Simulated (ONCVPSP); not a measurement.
# Building the ONCV potential for tungsten (revPBE, scalar-relativistic).

| Property | Result |
| --- | --- |
| Element | tungsten |
| Generator | ONCVPSP 4.0.1 |
| Type | optimised norm-conserving Vanderbilt (ONCV) |
| Functional | revPBE |
| Relativity | scalar-relativistic |
| Frozen core | [Xe] 4f14 |
| Valence charge | 6 |
| Reference configuration | 5d4 6s2 |
| Partial waves | 6s: rc 2.60 bohr, ncon 4, nbas 7, qcut 2 1/bohr, 2 projectors, debl 2.7 Ha; p scattering state at 0.28 Ha: rc 2.15 bohr, ncon 4, nbas 8, qcut 4.1 1/bohr, 2 projectors, debl 1.3 Ha; 5d: rc 1.80 bohr, ncon 4, nbas 8, qcut 4.8 1/bohr, 2 projectors, debl 1.2 Ha |
| Local potential | polynomial inside 1.45 bohr (lpopt 3, dvloc0 4 Ha) |
| Core correction | polynomial model core, fcfact 0.6 |

All-electron outer shells of the reference configuration (revPBE, scalar-relativistic, ld1.x):

```tsv
shell	level (eV)	outermost node (bohr)	outermost maximum (bohr)
4f	-33.16	–	0.43
6s	-5.65	1.28	2.67
5d	-4.43	0.63	1.49
```

Problem. Is a potential produced?

Solution. No. ONCVPSP 4.0.1 stopped with "optimize: ERROR ps0norm > uunorm, code will stop": the continuity conditions at rc already need more norm inside rc than the all-electron wave has, so norm conservation cannot be met. It happened in the p channel.

Run time: the ONCVPSP run behind this lasted 1.2 s of wall time on one thread (processor not recorded).
